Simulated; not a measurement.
`Cc1cc(-c2sc(-c3sc(N(C)C)cc3C)cc2C)sc1C#N` with charge -1. Charge -1, multiplicity 2. Geometry r2SCAN-D4/def2-SVP, that of the neutral singlet; atoms count from 1.

```xyz
41

C     3.402   -5.028   -2.873
C     3.543   -3.650   -2.305
C     2.477   -2.879   -1.793
C     2.845   -1.621   -1.312
C     1.990   -0.625   -0.730
S     0.286   -0.994   -0.548
C    -0.059    0.562    0.167
C    -1.371    0.946    0.598
S    -1.554    2.506    1.396
C    -3.273    2.273    1.595
N    -4.045    3.243    2.171
C    -5.424    2.913    2.467
C    -3.411    4.323    2.895
C    -3.665    1.039    1.086
C    -2.602    0.292    0.517
C    -2.806   -1.062   -0.094
C     1.117    1.307    0.249
C     2.270    0.658   -0.245
C     3.625    1.298   -0.244
S     4.568   -1.389   -1.497
C     4.758   -2.969   -2.214
C     6.026   -3.424   -2.622
N     7.077   -3.809   -2.963
H     3.016   -5.726   -2.112
H     2.688   -5.034   -3.712
H     4.365   -5.413   -3.235
H     1.443   -3.231   -1.773
H    -5.517    2.135    3.252
H    -5.931    2.546    1.560
H    -5.946    3.818    2.804
H    -4.157    5.096    3.122
H    -2.942    3.990    3.842
H    -2.628    4.786    2.272
H    -4.691    0.671    1.121
H    -2.240   -1.841    0.444
H    -3.869   -1.339   -0.071
H    -2.470   -1.091   -1.144
H     1.140    2.318    0.661
H     4.346    0.727    0.366
H     3.570    2.316    0.165
H     4.048    1.364   -1.261
```

Single mean-field runs in def2-TZVP are fitted with def2-universal-jkfit. The highest occupied level of the charge -1 doublet lies above zero (up to 0.29 eV). By energy differences its removal costs 0.88 eV (vertical, to the charge 0 singlet, at PBE0-D4/def2-TZVP); self-interaction error and the lack of diffuse functions both raise the level.

Question: Estimate the Mulliken populations of the heavy atoms from the PBE0/def2-TZVP orbitals of the program.

Answer: 
| atom | charge (e) | spin (α − β) |
| --- | --- | --- |
| C1 | -0.43 | 0.00 |
| C2 | 0.03 | -0.01 |
| C3 | -0.32 | 0.07 |
| C4 | 0.07 | 0.11 |
| C5 | 0.05 | 0.01 |
| S6 | -0.14 | 0.08 |
| C7 | 0.10 | 0.21 |
| C8 | -0.02 | -0.09 |
| S9 | -0.11 | 0.02 |
| C10 | 0.07 | 0.13 |
| N11 | -0.06 | 0.02 |
| C12 | -0.30 | 0.00 |
| C13 | -0.30 | 0.00 |
| C14 | -0.30 | -0.07 |
| C15 | -0.01 | 0.19 |
| C16 | -0.40 | -0.02 |
| C17 | -0.25 | -0.07 |
| C18 | 0.02 | 0.12 |
| C19 | -0.42 | -0.01 |
| S20 | -0.08 | 0.09 |
| C21 | 0.10 | 0.14 |
| C22 | -0.35 | -0.03 |
| N23 | -0.08 | 0.09 |
Mulliken values and Mayer orders depend strongly on the basis.

Question: Where does the spin sit?

Answer: Summed by element: C 0.65, S 0.20, N 0.11, H 0.04, of 1 unpaired in all. Largest on single atoms: C7 0.21, C15 0.19, C21 0.14.

Question: And the Mayer bond orders between bonded heavy atoms (over 0.3)?

Answer: C1–C2 0.93 (1.50 Å); C2–C3 1.39 (1.41 Å); C2–C21 1.44 (1.40 Å); C3–C4 1.30 (1.40 Å); C4–C5 1.15 (1.44 Å); C4–S20 1.23 (1.75 Å); C5–S6 1.24 (1.75 Å); C5–C18 1.27 (1.40 Å); S6–C7 1.18 (1.75 Å); C7–C8 1.03 (1.43 Å); C7–C17 1.31 (1.39 Å); C8–S9 1.22 (1.76 Å); C8–C15 1.37 (1.40 Å); S9–C10 1.17 (1.75 Å); C10–N11 1.16 (1.37 Å); C10–C14 1.52 (1.39 Å); N11–C12 0.99 (1.45 Å); N11–C13 1.00 (1.45 Å); C14–C15 1.29 (1.42 Å); C15–C16 0.94 (1.50 Å); C17–C18 1.40 (1.41 Å); C18–C19 0.94 (1.50 Å); S20–C21 1.15 (1.75 Å); C21–C22 0.98 (1.41 Å); C22–N23 3.07 (1.17 Å).
